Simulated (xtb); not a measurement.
AlN, triplet, at a GFN2-xTB geometry (such geometries of metal compounds can be far from the true shape). Base run: GFN1-xTB (xtb).

Input for xtb:
```
$ xtb mol.xyz --gfn 1 --chrg 0 --uhf 2 --json

# file mol.xyz
2

Al    -0.00000000    -0.00000000    -0.59733836
N      0.00000000     0.00000000     1.10934267
```

The base run was repeated with changes; each row names its change, and settings that it needs were set with it.

| change | ΔE vs base (kcal/mol) | SCF cycles | dipole (D) |
|---|---|---|---|
| base | 0.000 | 8 | 4.54 |
| charge = 0; multiplicity = 1 | -20.51 | 7 | 6.26 |
| charge = 0; multiplicity = 7 | 460.4 | 9 | 6.57 |
| charge = 1; multiplicity = 2 | 329.0 | 9 | - |
| charge = 2; multiplicity = 3 | 905.0 | 13 | - |
| charge = -1; multiplicity = 2 | -150.2 | 8 | - |
| charge = 0; multiplicity = 5 | 197.1 | 9 | 0.68 |
| charge = 1; multiplicity = 4 | 357.9 | 8 | - |

All states are at the same geometry, so the differences are vertical. In GFN-xTB differences between charges lack an empirical shift and aren't ionisation energies, and spin states lack spin polarisation.
